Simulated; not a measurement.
Isolated molecules relaxed with PBE0-D4/def2-TZVP; ΔE leaves out vibrations. CBS: MP2 limit from def2 TZ/QZ plus the TZ coupled-cluster correction, frozen cores. Functionals use def2-TZVPP. For Se outer-core shells are correlated without core-valence functions, which leaves a few kJ/mol of doubt a bond. Scalar relativity is left out up to krypton. One conformer a species, not always the lowest.

`N[SiH](F)[SeH]` + `OCF` → `N[SiH](F)OCF` + H₂Se  (ligand exchange at the Si–Se bond)

(1) Is it downhill or uphill in electronic energy at CCSD(T)/CBS, and by how much? (An estimate is asked.)

(2) What do these levels give: PBE0-D4, ωB97M-V, B2PLYP, PBE, HF/def2-TZVPP, CCSD(T)/def2-TZVPP? (Best estimate.)

Largest T1 diagnostic among the species: 0.011.

## Answers

(1) The program gave: Downhill: ΔE = -0.48 eV.

(2) Computed: PBE0-D4 -0.39, ωB97M-V -0.51, B2PLYP -0.53, PBE -0.35, HF/def2-TZVPP -0.66, CCSD(T)/def2-TZVPP -0.53 eV.

From PBE to PBE0 (25 % exact exchange), in def2-TZVPP and without D4, ΔE moves by −0.04 eV. In def2-TZVPP, CCSD(T) changes the Hartree–Fock value by +0.13 eV (the triples alone add +0.03 eV) and MP2 changes it by +0.17 eV.

Wall-clock times of runs on species here (3 to 11 atoms): PBE0-D4/def2-TZVPP single point (4 runs), 0.56 to 3.3 s each; CCSD(T)/def2-TZVPP single point (4 runs), 1.4 s to 5.3 min each. They ran on 2 to 4 threads of AMD EPYC 7R13 or Arm Neoverse V2 (where recorded). Some hosts were shared, and the program was a development build.
